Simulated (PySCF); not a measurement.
Bi(Me)2(NMe2), C4H12BiN, SMILES [CH3][Bi]([N](C)C)[CH3], singlet at its GFN2-xTB optimised geometry (Å):

```
18

Bi    -0.9344    -1.4596     0.0000
C     -1.0227    -1.5857    -2.2602
H     -1.3396    -2.5746    -2.5660
H     -0.0504    -1.3779    -2.6828
H     -1.7356    -0.8563    -2.6176
C      1.3377    -1.4596     0.0000
H      1.7083    -1.0425     0.9272
H      1.7020    -0.8716    -0.8295
H      1.6901    -2.4780    -0.0993
N     -1.1832     0.6968     0.0000
C     -0.2408     1.4493    -0.7831
C     -1.3628     1.2619     1.3130
H     -0.5974     2.4780    -0.8955
H      0.7627     1.4887    -0.3293
H     -0.1615     1.0016    -1.7699
H     -0.4374     1.2720     1.9145
H     -1.7083     2.2962     1.2202
H     -2.1200     0.6947     1.8532
```

Computed with PBE0/def2-SVP, def2 effective core potentials past Kr run with PySCF. The core electrons that the potentials of Bi replace are not part of the density. Cells within 0.4 Å of a nucleus heavier than hydrogen are left out (blank, or x).

Map of the electrostatic potential (hartree/e), clipped to [-0.08, 0.12] on the plane z = 0.0 Å:

```
|33333333333333333333333333333|
|33333333333333333333333333333|
|33333333333333333333333333333|
|33333333333333333333333333333|
|33333333334444333333333333333|
|33333333334444433333333333333|
|33333333344555443333333333333|
|33322222345677655544333333333|
|33222222346899999974433333333|
|33222111379999999995433333333|
|33221100499999999995433333333|
|3322100099xx99999964333333333|
|3322100099xx99755544333333333|
|3322210189x999544433333333333|
|33322222599999654444333333333|
|33333335999999975666543333333|
|33333459999999999999953333333|
|33334579999999999999984333333|
|3333458999xxx99999xx994333333|
|3334458999xxx99999xx994333333|
|33344579999999999999994333333|
|33334469999999999999995333333|
|33334456999999986899995333333|
|33333445689999865699995433333|
|33333444567787655568864433333|
|33333344455565554455544433333|
|33333344444555444444444433333|
|33333344444444444444444433333|
|33333344444444444444444333333|
```
Scale: ten equal steps from -0.072 (start of '0') to 0.120 (end of '9'), in the order '0123456789'; x runs from -4.50 to 4.50, y from -4.50 (bottom) to 4.50 (top).
